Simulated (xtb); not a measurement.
xtb input (GFN2-xTB):

```bash
xtb mol.xyz --gfn 2 --ohess tight --chrg 1 --uhf 0
```
mol.xyz:
```
3

Y      1.09687521    -0.01052076    -0.02873590
I     -0.49171456     1.69209065    -1.39062108
I     -0.55237893    -1.68041595     1.39126160
```

Output:

```
           -------------------------------------------------
          |                Calculation Setup                |
           -------------------------------------------------

           -------------------------------------------------
          |                 G F N 2 - x T B                 |
           -------------------------------------------------

        Reference                      10.1021/acs.jctc.8b01176
      * Hamiltonian:
        H0-scaling (s, p, d)           1.850000    2.230000    2.230000
        zeta-weighting                 0.500000
      * Dispersion:
        s8                             2.700000
        a1                             0.520000
        a2                             5.000000
        s9                             5.000000
      * Repulsion:
        kExp                           1.500000    1.000000
        rExp                           1.000000
      * Coulomb:
        alpha                          2.000000
        third order                    shell-resolved
        anisotropic                    true
        a3                             3.000000
        a5                             4.000000
        cn-shift                       1.200000
        cn-exp                         4.000000
        max-rad                        5.000000

          ...................................................
          :                      SETUP                      :
          :.................................................:
          :  # basis functions                  30          :
          :  # atomic orbitals                  27          :
          :  # shells                            9          :
          :  # electrons                        16          :
          :  max. iterations                   250          :
          :  Hamiltonian                  GFN2-xTB          :
          :  restarted?                      false          :
          :  GBSA solvation                  false          :
          :  PC potential                    false          :
          :  electronic temp.          300.0000000     K    :
          :  accuracy                    1.0000000          :
          :  -> integral cutoff          0.2500000E+02      :
          :  -> integral neglect         0.1000000E-07      :
          :  -> SCF convergence          0.1000000E-05 Eh   :
          :  -> wf. convergence          0.1000000E-03 e    :
          :  Broyden damping             0.4000000          :
          :  net charge                          1          :
          :  unpaired electrons                  0          :
          ...................................................

 iter      E             dE          RMSdq      gap      omega  full diag
   1     18.1724001  0.181724E+02  0.818E+01    5.20       0.0  T
   2     -5.2300064 -0.234024E+02  0.616E+01   12.87       1.0  T
   3     -6.0715207 -0.841514E+00  0.346E+01   11.16       1.0  T
   4     -7.2363300 -0.116481E+01  0.214E+01    8.56       1.0  T
   5     -6.9319702  0.304360E+00  0.221E+01    9.65       1.0  T
   6     -7.1836243 -0.251654E+00  0.199E+01    8.86       1.0  T
[...]
molecular quadrupole (traceless):
                xx          xy          yy          xz          yz          zz
 q only:        0.979      -0.046       0.373      -0.146      -4.446      -1.352
  q+dip:        9.809      -0.309      -5.632      -0.125       3.767      -4.177
   full:        9.450      -0.288      -5.922      -0.063       6.186      -3.527

           -------------------------------------------------
          |                Geometry Summary                 |
           -------------------------------------------------

      molecular mass/u    :      342.7147841
   center of mass at/Å    :       -0.1184580       0.0034308      -0.0083003
  moments of inertia/u·Å² :        0.2231874E+03   0.1195090E+04   0.1418278E+04
rotational constants/cm⁻¹ :        0.7553128E-01   0.1410574E-01   0.1188599E-01

 * 2 selected distances

     #   Z          #   Z                                           value/Å
     1  39 Y        2  53 I                                       2.8458643 (max)
     1  39 Y        3  53 I                                       2.8456569 (min)

 * 1 distinct bonds (by element types)

   Z      Z             #   av. dist./Å        max./Å        min./Å
  39 Y   53 I           2     2.8457606     2.8458643     2.8456569

           -------------------------------------------------
          |               Frequency Printout                |
           -------------------------------------------------
 projected vibrational frequencies (cm⁻¹)
eigval :       -0.00    -0.00    -0.00     0.00     0.00     0.00
eigval :       47.76   159.25   213.33
 reduced masses (amu)
   1:121.97   2:114.24   3:123.46   4:117.68   5:100.00   6:121.94   7:120.54   8:105.13
   9:103.19
 IR intensities (km·mol⁻¹)
   1:  1.66   2:  4.95   3:  1.27   4:  3.21   5: 15.71   6:  4.93   7:  5.48   8:  0.23
   9: 11.22
 Raman intensities (Ä⁴*amu⁻¹)
   1:  0.00   2:  0.00   3:  0.00   4:  0.00   5:  0.00   6:  0.00   7:  0.00   8:  0.00
   9:  0.00
 output can be read by thermo (or use thermo option).
 writing <g98.out> molden fake output.
 recommended (thermochemical) frequency scaling factor: 1.0
           -------------------------------------------------
          |             Thermodynamic Functions             |
           -------------------------------------------------

c2v symmetry found (for desy threshold:  0.10E+00) used in thermo

          ...................................................
          :                      SETUP                      :
          :.................................................:
          :  # frequencies                           3      :
          :  # imaginary freq.                       0      :
          :  linear?                             false      :
          :  only rotor calc.                    false      :
          :  symmetry                              c2v      :
          :  rotational number                       2      :
          :  scaling factor                  1.0000000      :
          :  rotor cutoff                   50.0000000 cm⁻¹ :
          :  imag. cutoff                  -20.0000000 cm⁻¹ :
          :.................................................:

    mode    ω/cm⁻¹     T·S(HO)/kcal·mol⁻¹    T·S(FR)/kcal·mol⁻¹   T·S(vib)
   ------------------------------------------------------------------------
Note: The following floating-point exceptions are signalling: IEEE_DENORMAL
normal termination of xtb
       1     47.76    -1.46330 ( 45.43%)    -1.07000 ( 54.57%)    -1.24870
       2    159.25    -0.76288 ( 99.04%)    -0.71334 (  0.96%)    -0.76241
       3    213.33    -0.60076 ( 99.70%)    -0.62673 (  0.30%)    -0.60084
   ------------------------------------------------------------------------

   temp. (K)  partition function   enthalpy   heat capacity  entropy
                                   cal/mol     cal/K/mol   cal/K/mol   J/K/mol
 298.15  VIB   14.1                 1259.502      5.143      8.761
         ROT  0.743E+06              888.752      2.981     29.845
         INT  0.105E+08             2148.254      8.124     38.606
         TR   0.614E+28             1481.254      4.968     43.370
         TOT                        3629.5080    13.0920    81.9759   342.9870

       T/K    H(0)-H(T)+PV         H(T)/Eh          T*S/Eh         G(T)/Eh
   ------------------------------------------------------------------------
    298.15    0.578399E-02    0.674160E-02    0.389494E-01   -0.322078E-01
   ------------------------------------------------------------------------

         :::::::::::::::::::::::::::::::::::::::::::::::::::::
         ::                  THERMODYNAMIC                  ::
         :::::::::::::::::::::::::::::::::::::::::::::::::::::
         :: total free energy          -8.529665738131 Eh   ::
         ::.................................................::
         :: total energy               -8.497457957227 Eh   ::
         :: zero point energy           0.000957610011 Eh   ::
         :: G(RRHO) w/o ZPVE           -0.033165390915 Eh   ::
         :: G(RRHO) contrib.           -0.032207780904 Eh   ::
         :::::::::::::::::::::::::::::::::::::::::::::::::::::

optimized geometry written to: xtbopt.xyz

           -------------------------------------------------
          | TOTAL ENERGY               -8.497457957227 Eh   |
          | TOTAL ENTHALPY             -8.490716358123 Eh   |
          | TOTAL FREE ENERGY          -8.529665738131 Eh   |
          | GRADIENT NORM               0.000033455923 Eh/α |
          | HOMO-LUMO GAP               0.773351150812 eV   |
           -------------------------------------------------

------------------------------------------------------------------------
------------------------------------------------------------------------
 total:
 SCF:
 ANC optimizer:
 analytical hessian:
```
